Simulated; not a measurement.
Q: Spin polarisation of the 3d7 shell in Co2+. Start: [Ar] 3d(up 3.5, down 3.5); electrons of 3d are moved from spin down to spin up, other shells keep equal spins. Calculated with a radial shooting solver on a logarithmic mesh with Libxc functionals: scalar-relativistic Kohn-Sham, PBEsol, spin-polarised, spherical densities, finite nucleus; Fermi nuclear charge, rms radius of each element as measured or else 0.836 A^(1/3) + 0.57 fm. Estimate the energy gained and the exchange splitting at a moment of 3 Bohr magnetons.

A: At moment 3 the spin-polarisation energy is -2.260 eV and the 3d exchange splitting 3.018 eV, that is 1.006 eV per Bohr magneton; E = -I m^2/4 would give I = 1.005 eV.

Two timed runs behind this took 0.11 s of wall time each, on one thread (processor not recorded).
